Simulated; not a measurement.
Results of a calculation; reference values are marked as such.
Species: neutral silver. Configuration: [Ar] 3d10 4s2 4p5 4d10 5s1 5d1 (not the ground configuration).

Level of theory: Dirac Kohn-Sham, LDA (Slater exchange, Perdew-Wang correlation), spin-unpolarised, spherical densities, finite nucleus; open shells fill j = l - 1/2 first; Fermi nuclear charge, rms radius 4.5454 fm (a radial shooting solver on a logarithmic mesh with Libxc functionals).

Energy parts (hartree):
total: -5309.94739
kinetic: 5555.36660
electron-nucleus: -12864.20508
Hartree: 2142.83251
exchange-correlation: -143.94141

Orbitals (lengths in bohr, moments of r in powers of bohr; r(max) is where P^2 peaks):
orbital,occ.,eigenvalue (hartree),r(max),small-component weight
1s1/2,2,-929.6208,0.02018,2.96e-02
2s1/2,2,-137.2518,0.1142,6.19e-03
2p1/2,2,-127.6660,0.08819,6.22e-03
2p3/2,4,-121.2313,0.09245,5.97e-03
3s1/2,2,-25.50736,0.3332,1.74e-03
3p1/2,2,-21.68681,0.3194,1.69e-03
3p3/2,4,-20.55090,0.3294,1.62e-03
3d3/2,4,-13.75626,0.2718,1.51e-03
3d5/2,6,-13.52725,0.2746,1.49e-03
4s1/2,2,-3.89118,0.8199,4.51e-04
4p1/2,2,-2.67721,0.8554,3.94e-04
4p3/2,3,-2.48381,0.8805,3.74e-04
4d3/2,4,-0.64061,1.012,2.30e-04
4d5/2,6,-0.61749,1.023,2.25e-04
5s1/2,1,-0.37039,2.279,5.48e-05
5p1/2,0,-0.17687,2.823,3.15e-05
5p3/2,0,-0.16556,2.931,2.92e-05
6s1/2,0,-0.06231,7.286,6.40e-06
5d3/2,1,-0.02646,8.348,3.36e-06
5d5/2,0,-0.02629,8.395,3.34e-06
6d3/2,0,-0.00046,20.70,1.34e-06
6d5/2,0,-0.00040,20.81,1.32e-06

The highest occupied level is 5d3/2 at -0.720 eV. The configuration is held as typed, so some empty levels lie below it. The electron density at the nucleus is 1.451e+05 e/bohr^3.

Time and hardware: the run behind this took 0.14 s of wall time on one thread of AMD EPYC 7R43. The host was shared, so the time is rough.
